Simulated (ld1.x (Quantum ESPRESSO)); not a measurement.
# Cutoff test, thulium (Tm), PAW

Tm, PAW, made with ld1.x (Quantum ESPRESSO) 7.5 (BLYP, scalar-relativistic). Core [Kr] 4d10 4f12, reference 5s2 5p6 5d1 6s2 6p0. Waves: 5s (bound): rcut 1.55, rcutus 1.80 bohr; 6s (bound): rcut 1.55, rcutus 1.80 bohr; 5p (bound): rcut 2.15, rcutus 2.60 bohr; 6p (bound, empty): rcut 2.15, rcutus 2.60 bohr; 5d (bound): rcut 2.10, rcutus 2.80 bohr; 5d channel at 5.54 Ry: rcut 2.10, rcutus 2.80 bohr. Local part: all-electron potential smoothed inside 2.20 bohr (lloc = -2). Core correction: Bessel-smoothed model core, default radius (core density twice the valence density). Augmentation charge: BG, radius 1.20 bohr.

The pseudo-atom Hamiltonian at the reference potential is diagonalised in spherical Bessel functions j_l(qr) that vanish at 20 bohr, with q² up to the cutoff. All-electron valence levels (Ry): 5s -4.2212, 6s -0.3205, 5p -2.2165, 6p -0.0886, 5d -0.1353.

Question: How do the lowest levels (Ry) of each channel move with the cutoff, and are there ghosts?

Answer:

| cutoff (Ry) | s #1 | s #2 | p #1 | p #2 | p #3 | d #1 | d #2 | f #1 | Σ f·Δε (mRy) |
| --- | --- | --- | --- | --- | --- | --- | --- | --- | --- |
| 8 | -4.1333 | -0.2983 | -2.2046 | -0.0613 | 0.0494 | -0.1111 | 0.0474 | 0.0909 | 315.9 |
| 10 | -4.1847 | -0.3070 | -2.2135 | -0.0649 | 0.0479 | -0.1316 | 0.0462 | 0.0909 | 121.5 |
| 15 | -4.2174 | -0.3155 | -2.2161 | -0.0815 | 0.0417 | -0.1351 | 0.0461 | 0.0909 | 19.6 |
| 18 | -4.2207 | -0.3184 | -2.2163 | -0.0870 | 0.0399 | -0.1352 | 0.0461 | 0.0909 | 6.3 |
| 21 | -4.2209 | -0.3195 | -2.2164 | -0.0881 | 0.0396 | -0.1352 | 0.0461 | 0.0909 | 3.1 |
| 25 | -4.2209 | -0.3201 | -2.2164 | -0.0882 | 0.0395 | -0.1353 | 0.0461 | 0.0909 | 1.8 |
| 35 | -4.2212 | -0.3205 | -2.2165 | -0.0885 | 0.0394 | -0.1353 | 0.0461 | 0.0909 | 0.2 |
| 40 | -4.2212 | -0.3205 | -2.2165 | -0.0885 | 0.0394 | -0.1353 | 0.0461 | 0.0909 | 0.2 |
| 400 | -4.2213 | -0.3205 | -2.2165 | -0.0885 | 0.0394 | -0.1353 | 0.0461 | 0.0909 | 0.0 |

Result: no extra level below or beside the all-electron valence levels (s, p, d, f tested); 10 mRy is reached at 18 Ry and 1 mRy at 30 Ry.

Test run stopped at test 1 of 7 (negative rho).

Time and hardware: the calculation behind this needed 1.5 s of wall time on one thread (processor not recorded).
